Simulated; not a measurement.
Reactions of `[SiH3]C=C1C[Se]1`.

Gas-phase electronic energies from the program, PBE0-D4/def2-TZVP geometries. CBS: MP2 limit from def2 TZ/QZ plus the TZ coupled-cluster correction, frozen cores. Double bonds are as drawn, so ΔE can hold a change between cis and trans. DFT in def2-TZVPP. For Ga, Ge, Se outer-core shells are correlated without core-valence functions, which leaves a few kJ/mol of doubt a bond. Scalar relativity is left out up to krypton. One conformer a species, not always the lowest.

```csv
reaction,B2PLYP (kJ/mol),CCSD(T)/CBS(def2) (kJ/mol)
`[SiH3]/C=C1\C[Se]1` + `[OH][GaH][F]` → `[F][GaH][O][SiH3]` + `C=C1C[Se]1`,-97,-93
`[SiH3]/C=C1\C[Se]1` + `[OH][GeH2][F]` → `[F][GeH2][O][SiH3]` + `C=C1C[Se]1`,-91,-89
`[SiH3]/C=C1\C[Se]1` + `N[Si](N)(O)O` → `N[Si](N)(O)O[SiH3]` + `C=C1C[Se]1`,-97,-96
`[SiH3]/C=C1\C[Se]1` + `O[Si]1(Cl)CO1` → `[SiH3]O[Si]1(Cl)CO1` + `C=C1C[Se]1`,-94,-92
`[SiH3]/C=C1\C[Se]1` + `C=CC=C` → `C=CC(=C)[SiH3]` + `C=C1C[Se]1`,17,14
`[SiH3]/C=C1\C[Se]1` + `CN[SiH2]N` → `CN[SiH](N)[SiH3]` + `C=C1C[Se]1`,20,18
```

Largest T1 diagnostic: 0.015, for `[OH][GaH][F]`.

Wall-clock times of runs on species here: PBE0-D4/def2-TZVP vibrational analysis (10 runs), 32 s to 2.7 min each. They ran on 2 to 4 threads of various AMD EPYC and Arm Neoverse processors (where recorded), plus one NVIDIA H100 GPU for one of the runs. Some shared hosts and GPUs; development build.
